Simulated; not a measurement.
The numbers below are computed, except where a source is named.
Species: Pt V. Configuration: [Xe] 4f14 5d6.

Level of theory: Dirac Kohn-Sham, PBE, spin-unpolarised, spherical densities, finite nucleus; open shells fill j = l - 1/2 first; Fermi nuclear charge, rms radius 5.427 fm (a radial shooting solver on a logarithmic mesh with Libxc functionals).

Energy parts (hartree):
part                       energy
total                 -18439.0512
kinetic                21084.0959
electron-nucleus      -46215.0809
Hartree                 7047.4239
exchange-correlation    -355.4900

Orbitals (lengths in bohr, moments of r in powers of bohr; <r^-3> diverges for s and p1/2):
orbital	occ.	eigenvalue (hartree)	<r^-3>
1s1/2	2	-2878.330	-
2s1/2	2	-506.8388	-
2p1/2	2	-485.9909	-
2p3/2	4	-422.4571	19610
3s1/2	2	-120.4779	-
3p1/2	2	-111.0878	-
3p3/2	4	-97.12127	4536
3d3/2	4	-81.43549	790.6
3d5/2	6	-78.42486	659.2
4s1/2	2	-27.35651	-
4p1/2	2	-23.36625	-
4p3/2	4	-20.03994	1083
4d3/2	4	-13.49271	168.5
4d5/2	6	-12.87399	137.3
4f5/2	6	-4.51044	27.99
4f7/2	8	-4.38328	26.62
5s1/2	2	-5.57882	-
5p1/2	2	-4.29347	-
5p3/2	4	-3.72721	182.1
5d3/2	4	-1.96685	18.18
5d5/2	2	-1.90153	14.60
5f5/2	0	-0.66535	0.4965
6s1/2	0	-1.58960	-
6p1/2	0	-1.27061	-
6p3/2	0	-1.17849	30.48

The highest occupied level is 5d5/2 at -51.743 eV. Summed over all electrons, <r^2> = 33.40 bohr^2, which gives a Langevin (diamagnetic) susceptibility term of -26.5 x 10^-6 cm^3/mol. The electron density at the nucleus is 1.974e+06 e/bohr^3. The density falls to 0.001 e/bohr^3 at r = 3.14 bohr. For comparison, the ionisation energy in NIST's Atomic Spectra Database is 56 eV (theoretical). In exact Kohn-Sham theory the highest level is minus the ionisation energy, but local and semilocal functionals leave it too shallow, through self-interaction and a potential that decays too fast; potentials with the right tail come closer.

Beside tabulated values, note that spin-unpolarised runs miss the spin-polarisation part of the exchange energy of open shells.

Timing: the calculation behind this needed 0.23 s of wall time on one thread (processor not recorded).
